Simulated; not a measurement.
Species: silicic acid, sum formula H₄SiO₄, charge 0, multiplicity 1. 
Structure (B3LYP-D3(BJ)/def2-TZVP minimum search):
SMILES: O[Si](O)(O)O
```xyz
9

O      0.7087     1.1979    -0.8589
Si     0.0000     0.0000     0.0000
O     -1.0360     0.7249     1.0373
O     -0.6792    -1.0119    -1.0906
O      1.0065    -0.9109     0.9122
H      0.9116     2.0123    -0.3920
H     -1.3277     0.2134     1.7961
H     -1.0750    -0.6154    -1.8708
H      1.4911    -1.6103     0.4667
```

Wanted: atomisation energy (electronic, to ground-state atoms); the coupled-cluster value holds the core correlation from cc-pwCVTZ, in kcal/mol. Valence correlation only, unless marked. UHF or UKS for open shells. Spin-orbit coupling is left out. No relativistic terms. Basis-set limits of correlation are two-point, X^-3; Hartree-Fock from the larger set. [CCSD(T)-MP2]/basis is that difference in the basis named.

Level to compare with: RI-MP2/CBS(aug-cc-pV(T+d)Z,aug-cc-pV(Q+d)Z)+[CCSD(T)-MP2]/aug-cc-pV(T+d)Z plus the core term, 908.1 kcal/mol. It is a level with limits of its own, and the differences hold the functionals' basis error too.

**Question.** Rank these functionals by how close they come to RI-MP2/CBS(aug-cc-pV(T+d)Z,aug-cc-pV(Q+d)Z)+[CCSD(T)-MP2]/aug-cc-pV(T+d)Z, closest first: SVWN5/def2-TZVPD; B3LYP/def2-TZVPD; BLYP/def2-TZVPD.

**Answer.** BLYP/def2-TZVPD (GGA, 882.3 kcal/mol, difference -25.8), B3LYP/def2-TZVPD (global hybrid, 880.4 kcal/mol, difference -27.7), SVWN5/def2-TZVPD (LDA, 1036.8 kcal/mol, difference 128.7)
